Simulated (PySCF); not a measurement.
One molecule, a ladder of functionals, a line

Molecule: `N(B)C(C)C`, C$_{3}$H$_{10}$BN.

Geometry (Å), atoms numbered from 1 in this order:
```xyz
15

B     2.2703   -0.2366   -0.2358
N     0.9221   -0.2036   -0.5609
C    -0.1972    0.0833    0.3193
C    -0.9309    1.3427   -0.1275
C    -1.1352   -1.1139    0.4154
H     2.6054   -0.0067    0.9055
H     3.0763   -0.4946   -1.1005
H     0.6387   -0.3963   -1.5175
H     0.2402    0.2674    1.3140
H    -1.7620    1.5796    0.5538
H    -1.3543    1.2119   -1.1377
H    -0.2475    2.2039   -0.1555
H    -1.5742   -1.3480   -0.5691
H    -1.9651   -0.9114    1.1092
H    -0.5970   -2.0059    0.7679
```

GIAO shieldings (ppm, equivalent atoms averaged) in PySCF 2.14.0 with density-fitted response routines on the PBE0-D3(BJ)/def2-SVP geometry, basis pcSseg-1, gas phase, non-relativistic:

| functional | exact exchange (%) | σ(B1) | σ(N2) | σ(C3) |
| --- | --- | --- | --- | --- |
| BLYP | 0 | 58.8 | 75.4 | 116.5 |
| BP86 | 0 | 61.9 | 81.1 | 122.2 |
| PBE | 0 | 61.1 | 79.7 | 122.5 |
| B3LYP | 20 | 61.6 | 84.7 | 123.1 |
| PBE0 | 25 | 64.7 | 91.5 | 130.1 |
| mPW1PW91 | 25 | 64.7 | 91.9 | 129.5 |
| HF | 100 | 75.6 | 119.6 | 144.1 |

(1) Fit each shielding as a line in the percentage of exact exchange.

(2) What does the line predict for BHandHLYP (50 %), and what does the run give?

Answers

(1) σ(B1) = 60.4 + 0.15 x (rms 1.1 ppm); σ(N2) = 79.2 + 0.41 x (rms 2.3 ppm); σ(C3) = 121.1 + 0.24 x (rms 2.6 ppm). The functionals also differ in their semilocal parts, which the line can't hold; Hartree–Fock has no correlation at all.

(2) σ(B1): 67.9 predicted, 66.0 computed; σ(N2): 99.7 predicted, 97.8 computed; σ(C3): 133.1 predicted, 131.4 computed ppm.

Run times: 8 timed runs behind this (inputs of 15 atoms) took 5 to 18 s of wall time each (median 13 s), on one thread of Arm Neoverse V1 or Arm Neoverse V2. For example: HF/pcSseg-1 NMR shielding, 5 s; BHandHLYP/pcSseg-1 NMR shielding, 11 s; B3LYP/pcSseg-1 NMR shielding, 11 s; PBE0/pcSseg-1 NMR shielding, 16 s; BP86/pcSseg-1 NMR shielding, 17 s; BLYP/pcSseg-1 NMR shielding, 18 s. Each time covers all that its run computed. The hosts were shared, so the times are rough.
